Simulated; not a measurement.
Born–Oppenheimer molecular dynamics of F₃H₄NSi (9 atoms, charge 0, multiplicity 1). It starts at the highest image of a converged band. Of that band: Neighbouring images differ by up to 1.8 eV, so the band resolves the path poorly. A vibrational analysis at the climbing image gives one clearly imaginary mode, 1470i cm⁻¹: a first-order saddle point.

Computed with an electronic-structure code, UKS B3LYP-D4/def2-SVP.

| Quantity | Value |
| --- | --- |
| ensemble | NVE (velocity Verlet) |
| time step | 0.5 fs |
| steps asked | 200 |
| starting velocities drawn for | 100 K |
| seed | 8794 |

First frame:

```xyz
9
Properties=species:S:1:pos:R:3
Si -0.648 -0.387 -0.109
H 0.694 -1.345 0.542
F -0.582 -1.368 -1.389
F -1.419 -0.745 1.264
F -1.742 0.670 -0.700
H 1.145 -0.365 0.428
N 0.771 0.796 0.045
H 0.661 1.536 0.745
H 1.118 1.208 -0.826
```

**Question.** What does the run give?

**Answer.** All steps were run.

- steps done: 200
- time covered: 100 fs
- mean temperature over the second half: 1752 K
- spread of the potential energy over the second half: 17.7 meV per atom
- mean potential energy of the second half above the start: -166.1 meV per atom

The conserved energy stayed within 0.042 meV per atom of its start (net change -0.026 meV per atom), so the integration is sound. The kinetic energy rose, since the run started high on the potential surface and went downhill. It ends in pieces (F3H2NSi + H2), so much of that is their flight and rotation, not heat. A run of 0.1 ps of so small a system gives no equilibrium averages. The orbitals were unrestricted but ended closed-shell.

**Question.** What happens to the structure?

**Answer.** Between its relaxed ends the band would form Si1–N7, H2–H6 and break Si1–H2, H6–N7. These pairs go: Si1–N7 1.85 → 1.71 Å, H2–H6 1.08 → 0.75 Å, Si1–H2 1.77 → 8.41 Å, H6–N7 1.28 → 9.55 Å. In the last frame they stand as after the step (other bonds may differ from the relaxed reactants and products). It ends as F3H2NSi + H2. Pairs count as bonded within 1.25 times the sum of covalent radii (0.12 Å more for H–H). This is one draw of velocities; another would differ in detail.

**Question.** How do temperature and energy run in time?

**Answer.** 
```tsv
time (fs)	T (K)	potential energy less start (eV)	conserved less start (meV/atom)
0	100	0.000	0.00
5	61	0.036	0.01
10	49	0.046	0.01
15	61	0.036	0.01
20	129	-0.026	0.02
25	438	-0.305	0.03
30	1138	-0.939	-0.03
35	1608	-1.365	-0.02
40	1815	-1.552	0.01
45	1952	-1.675	0.00
50	2025	-1.742	-0.01
55	1974	-1.696	0.01
60	1812	-1.549	0.00
65	1580	-1.339	0.00
70	1450	-1.221	0.02
75	1541	-1.303	0.01
80	1694	-1.443	-0.02
85	1763	-1.505	0.00
90	1792	-1.531	0.01
95	1883	-1.613	-0.01
100	2004	-1.723	-0.03
```

Run time: 7.2 min on 2 threads of Intel(R) Xeon(R) Platinum 8375C CPU @ 2.90GHz (Ice Lake) (shared host), peak memory 0.28 GiB.
